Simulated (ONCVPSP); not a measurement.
Pseudopotential generation for curium: ONCV, PBEsol, scalar-relativistic.

```json
{
 "Element": "Cm",
 "Generator": "ONCVPSP 4.0.1",
 "Type": "optimised norm-conserving Vanderbilt (ONCV)",
 "Functional": "PBEsol",
 "Relativity": "scalar-relativistic",
 "Frozen core": "[Xe] 4f14 5d10 5f7",
 "Valence charge": "11",
 "Reference configuration": "6s2 6p6 6d1 7s1 (charge +1)",
 "Partial waves": "6s+7s: rc 2.25 bohr, ncon 4, nbas 7, qcut 4.9 1/bohr, 2 projectors; 6p: rc 1.75 bohr, ncon 4, nbas 7, qcut 4.5 1/bohr, 2 projectors, debl 2.5 Ha; 6d: rc 2.50 bohr, ncon 3, nbas 7, qcut 3.6 1/bohr, 2 projectors, debl 1.8 Ha",
 "Local potential": "polynomial inside 1.30 bohr (lpopt 5, dvloc0 1 Ha)",
 "Core correction": "none"
}
```

(1) Estimate the cutoffs (Ha) at which the residual kinetic energy of the hardest occupied pseudo-wave falls to 1 and 0.1 mHa per electron.

(2) What does a ghost test show?

(3) Which valence shell sets the plane-wave cutoff?

(4) Tests: 6s2 6p6 6d1 7s2; 6s2 6p6 6d1 7s0; 6s2 6p6 6d0 7s0; 6s2 6p6 6d1 7s0 7p1. Which has the largest error in its energy relative to the reference configuration, and how large is it?

Results:

(1) 39 Ha and 48 Ha.

(2) Ghosts flagged at negative energy: s at -56.8 eV; GHOST(+) flagged for p at 106.9 eV, d at 123.6 eV. A true bound ghost makes a file unfit for plane-wave use.

(3) 6p: 39 Ha for 1 mHa per electron, against 9 Ha for 7s.

(4) 6s2 6p6 6d0 7s0, with -55 meV (all-electron minus pseudo) on +31.51 eV.

Run time: the ONCVPSP run behind this took 6.9 s of wall time on one thread (processor not recorded).
